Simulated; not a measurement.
Reactions of CH$_{3}$FGeOS (`[F][GeH]1[O]C[S]1`).

Program: an electronic-structure code. Geometries: PBE0-D4/def2-TZVP. ΔE: electronic, gas phase. CBS: MP2 limit from def2 TZ/QZ plus the TZ coupled-cluster correction, frozen cores. This one scheme is used for every species, atoms too. Functionals use def2-TZVPP. No spin–orbit coupling; open shells (•) take unrestricted orbitals. Spin–orbit coupling would lower the free atoms: a little for C, F, O, S; clearly for Ge. Bonds to Ge are less sure, by a few kJ/mol each and by 10 to 20 or more in all where they break to atoms, as the def2 sets lack core-valence functions. Scalar relativity is left out up to krypton. Each species was taken in one conformer, which may not be the lowest.

```tsv
reaction	B2PLYP (eV)	CCSD/CBS(def2) (eV)	CCSD(T)/CBS(def2) (eV)
`[F][GeH]1[O]C[S]1` + H₂ → `C1[O][GeH2][S]1` + H–F	0.65	0.54	0.58
`[F][GeH]1[O]C[S]1` → C• + F• + Ge• + 3 H• + O• + S•	29.26	29.17	29.85
`[F][GeH]1[O]C[S]1` + H₂O → `[OH][GeH]1[O]C[S]1` + H–F	0.24	0.21	0.20
`[F][GeH]1[O]C[S]1` → `[F][Ge]1([SH])[CH2][O]1`	0.99	1.04	1.01
```

Largest T1 diagnostic: 0.014, for `[F][Ge]1([SH])[CH2][O]1`.

Wall-clock times of runs on species here (2 to 9 atoms): PBE0-D4/def2-TZVP vibrational analysis (3 runs), 0.15 to 1.2 s each on 2 threads; CCSD(T)/def2-TZVPP single point (7 runs), 0.1 s to 2.9 min each on 2 to 4 threads. They ran on Arm Neoverse V1 or Arm Neoverse V2 (where recorded). Some hosts were shared, so the times are rough. The program was a development build.
